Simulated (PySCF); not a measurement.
Theory: delta-SCF UKS SCAN, pcX-2 on the ionised atom, pcseg-1 elsewhere, spin-free X2C in PySCF. Geometries: GFN2-xTB; isolated species, one conformer each. Values against the vacuum level.

Question: Rank by computed C 1s binding energy, lowest first.
A. C1 in `[CH3:1][c:2]1[cH:3][n:4][n:5][n:6][cH:7]1`
B. C4 in `[F:1][SiH2:2][CH2:3]/[CH:4]=[CH:5]\[Cl:6]`
C. C1 in `[CH2:1]=[CH:2][n:3]1[n:4][cH:5][cH:6][n:7]1`
D. C1 in `[CH3:1][c:2]1[cH:3][n:4][n:5][cH:6][n:7]1`
E. C4 in `[O:1]=[C:2]([O-:3])[C:4]([F:5])([F:6])[F:7]`

Answer: C (290.18 eV), B (290.84 eV), D (291.42 eV), A (291.75 eV), E (292.52 eV).

From the lowest up, the atoms are bonded to: C (double bond) and 2 H (290.18); C (double bond), C and H (290.84); C and 3 H (291.42); C and 3 H (291.75); 3 F and C in a species of charge -1 (292.52).

Question: Rank by computed N 1s binding energy, lowest first.
A. N5 in `[CH3:1][c:2]1[cH:3][n:4][n:5][cH:6][n:7]1`
B. N3 in `[CH2:1]=[CH:2][n:3]1[n:4][cH:5][cH:6][n:7]1`
C. N6 in `[CH3:1][c:2]1[cH:3][cH:4][n:5][n:6][n:7]1`

Answer: A (405.72 eV), C (406.66 eV), B (408.11 eV).

The highest is bonded to 2 N (aromatic in the SMILES) and C, the lowest to N (aromatic in the SMILES) and C (aromatic in the SMILES); the range is 2.39 eV.

The basis sets have no added diffuse functions, a weakness for anions.

Cost: 6 timed runs behind this (inputs of 7 to 12 atoms) took 20 s to 3.1 min of wall time each (median 85 s), on one thread of Arm Neoverse V1 or Intel Xeon at 2.6 GHz (where recorded). Some hosts were shared with other jobs.
